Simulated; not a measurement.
Results of a calculation; reference values are marked as such.
In+, configuration [Kr] 4d9 5s2 6s1 (not the ground configuration).

Code: a radial shooting solver on a logarithmic mesh with Libxc functionals. Model: Dirac Kohn-Sham, LDA (Slater exchange, Perdew-Wang correlation), spin-unpolarised, spherical densities, point nucleus; open shells are shared between the two j in proportion to 2j + 1.

Energy parts (eV):
total: -159917.419
kinetic: 168000.970
electron-nucleus: -387371.953
Hartree: 63642.646
exchange-correlation: -4189.081

Orbitals (lengths in bohr, moments of r in powers of bohr):
orbital,occ.,eigenvalue (eV),<r^2>,<r^4>,small-component weight
1s1/2,2,-27722.79,0.001197,3.729e-06,3.23e-02
2s1/2,2,-4167.241,0.01945,0.0006521,6.81e-03
2p1/2,2,-3889.666,0.01447,0.0004212,6.83e-03
2p3/2,4,-3679.102,0.01578,0.0004918,6.53e-03
3s1/2,2,-805.8196,0.1394,0.02972,1.95e-03
3p1/2,2,-693.6642,0.1343,0.02897,1.90e-03
3p3/2,4,-655.6238,0.1430,0.03274,1.81e-03
3d3/2,4,-456.5180,0.1237,0.02843,1.70e-03
3d5/2,6,-448.7137,0.1263,0.02955,1.68e-03
4s1/2,2,-137.8371,0.8071,0.9731,5.25e-04
4p1/2,2,-100.9364,0.9153,1.302,4.66e-04
4p3/2,4,-94.1070,0.9774,1.488,4.41e-04
4d3/2,3.6,-36.5563,1.511,4.158,3.00e-04
4d5/2,5.4,-35.6302,1.549,4.380,2.94e-04
5s1/2,2,-20.7643,5.889,52.82,8.23e-05
5p1/2,0,-13.3787,8.540,115.9,5.73e-05
5p3/2,0,-12.7429,9.146,132.8,5.38e-05
6s1/2,1,-5.9034,35.31,1754,1.67e-05
5d3/2,0,-4.9241,27.03,1167,1.85e-05
5d5/2,0,-4.8862,27.44,1199,1.83e-05
7s1/2,0,-2.2028,128.6,22970,7.05e-06

The highest occupied level is 6s1/2 at -5.903 eV. The configuration is held as typed, so some empty levels lie below it. The density falls to 0.001 e/bohr^3 at r = 4.60 bohr.

Run time: the calculation behind this took 0.18 s of wall time on one thread of Intel Xeon Platinum 8488C. The host was shared with other jobs.
